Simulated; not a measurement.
Results of a calculation; reference values are marked as such.
Pm III, 59 electrons, occupied as [Kr] 4d10 4f5 5s2 5p5.75 6p0.25 (fractional occupations, a model configuration).

Code: a radial shooting solver on a logarithmic mesh with Libxc functionals. Model: Dirac Kohn-Sham, LDA (Slater exchange, Perdew-Zunger correlation), spin-unpolarised, spherical densities, point nucleus; open shells fill j = l - 1/2 first.

Energy parts (Ry):
total: -20038.5090
kinetic: 21665.3791
electron-nucleus: -48983.5264
Hartree: 7724.0210
exchange-correlation: -444.3827

Orbitals (lengths in bohr, moments of r in powers of bohr; <r^-3> diverges for s and p1/2; r(max) is where P^2 peaks):
orbital  occ.  eigenvalue (Ry)  <r^-3>   r(max)
1s1/2       2        -3303.870       -  0.01480
2s1/2       2        -537.8795       -  0.08402
2p1/2       2        -509.6116       -  0.06371
2p3/2       4        -468.4834    8403  0.06926
3s1/2       2        -118.0632       -   0.2391
3p1/2       2        -105.9215       -   0.2259
3p3/2       4        -97.65532    1739   0.2378
3d3/2       4        -76.48257   289.2   0.1897
3d5/2       6        -74.68919   260.1   0.1931
4s1/2       2        -24.28459       -   0.5525
4p1/2       2        -19.66781       -   0.5588
4p3/2       4        -17.85395   382.2   0.5845
4d3/2       4        -10.25017   53.14   0.5981
4d5/2       6         -9.92816   47.20   0.6065
4f5/2       5         -1.25070   5.694   0.6347
4f7/2       0         -1.21559   5.495   0.6400
5s1/2       2         -4.15492       -    1.287
5p1/2       2         -2.90722       -    1.409
5p3/2    3.75         -2.65769   51.99    1.484
5d3/2       0         -1.09419   3.505    2.026
5d5/2       0         -1.07341   3.081    2.062
5f5/2       0         -0.34020  0.1049    5.748
5f7/2       0         -0.33956  0.1074    5.765
6s1/2       0         -1.06173       -    3.232
6p1/2    0.25         -0.79637       -    3.833
6p3/2       0         -0.76074   7.584    4.018
7p1/2       0         -0.36911       -    8.092
7p3/2       0         -0.35640   2.733    8.368

The highest occupied level is 6p1/2 at -10.835 eV. The configuration is held as typed, so some empty levels lie below it. Summed over all electrons, <r^2> = 45.15 bohr^2, which gives a Langevin (diamagnetic) susceptibility term of -35.8 x 10^-6 cm^3/mol. The density falls to 0.001 e/bohr^3 at r = 3.74 bohr.

Timing: the run behind this took 0.2 s (wall time) on one thread (processor not recorded).
